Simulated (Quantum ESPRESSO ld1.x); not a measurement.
Values are calculated unless marked as measured or tabulated.
The californium ion Cf29+, configuration [Xe] 4f14 5d1 (the NIST ground configuration). Code: ld1.x of Quantum ESPRESSO 7.5. Model: scalar-relativistic Kohn-Sham, revPBE, spin-unpolarised, spherical densities, point nucleus. Some entries of the table are withheld. Estimate them.

orbital  occ.  eigenvalue (eV)  <r> (bohr)
1s          2          -136663         (1)
2s          2         -26855.3     0.05188
2p          6         -21889.2     0.04935
3s          2         -7513.07      0.1340
3p          6              (2)      0.1399
3d         10         -5103.65      0.1276
4s          2         -2556.00      0.2871
4p          6         -2110.86      0.3115
4d         10         -1708.04      0.3206
4f         14         -1298.31      0.3084
5s          2         -1136.18      0.5586
5p          6         -978.560      0.6129
5d          1              (3)      0.6625
6s          0         -644.316      0.9483
6p          0              (4)         (5)

Answer. 
(1) 1s <r> (bohr): 0.01236
(2) 3p eigenvalue (eV): -6155.33
(3) 5d eigenvalue (eV): -822.413
(4) 6p eigenvalue (eV): -573.961
(5) 6p <r> (bohr): 1.031

Run time: the run behind this took 0.82 s on one thread of Intel Xeon at 2.6 GHz. The host was shared, so the time is rough.
